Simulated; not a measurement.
C2H2F2OSi (`OC1=C(F)[SiH]1F`). Total charge 0; spin multiplicity 1.

| atom | x (Å) | y (Å) | z (Å) |
| --- | --- | --- | --- |
| O1 | -0.376 | 1.935 | -0.337 |
| C2 | -0.121 | 0.665 | -0.021 |
| C3 | 0.297 | 0.016 | 1.080 |
| F4 | 0.627 | 0.370 | 2.310 |
| Si5 | 0.058 | -1.120 | -0.262 |
| F6 | 1.248 | -1.761 | -1.109 |
| H7 | -0.685 | 1.980 | -1.246 |
| H8 | -1.049 | -2.085 | -0.416 |

Q: What are the harmonic wavenumbers in cm⁻¹ at PBE0-D4/def2-TZVP (finite differences of forces, unscaled)? (Best estimate.)

A: Computed: 158, 179, 241, 369, 391, 428, 620, 644, 650, 808, 859, 909, 1080, 1297, 1332, 1767, 2262, 3857.

Q: Is this a minimum?

A: Yes, all 18 modes are real.

Q: Give the ideal-gas thermochemistry at 298.15 K and 1 bar (rigid rotor, harmonic oscillator; point group C1, symmetry number 1).

A: Zero-point energy 106.8 kJ/mol; H(298) − E = 125.4 kJ/mol; entropy 330.3 J/(mol·K), of which translation 167.3, rotation 115.3, vibration 47.8; G(298) − E = 26.9 kJ/mol.

Q: And at 400, 500, 600, 800 and 1000 K?

A: 
```json
{"T (K)": "400", "H − E (kJ/mol)": "136.2", "S (J/mol/K)": "361.2", "G − E (kJ/mol)": "-8.3"}
{"T (K)": "500", "H − E (kJ/mol)": "148.1", "S (J/mol/K)": "387.9", "G − E (kJ/mol)": "-45.8"}
{"T (K)": "600", "H − E (kJ/mol)": "161.2", "S (J/mol/K)": "411.7", "G − E (kJ/mol)": "-85.8"}
{"T (K)": "800", "H − E (kJ/mol)": "189.7", "S (J/mol/K)": "452.5", "G − E (kJ/mol)": "-172.3"}
{"T (K)": "1000", "H − E (kJ/mol)": "220.2", "S (J/mol/K)": "486.5", "G − E (kJ/mol)": "-266.3"}
```

Wall times of runs on this molecule (8 atoms): PBE0-D4/def2-TZVP relaxation, 25 s; PBE0-D4/def2-TZVP vibrational analysis, 1.8 min. They ran on 4 threads of Arm Neoverse V1. The hosts were shared, and the program was a development build.
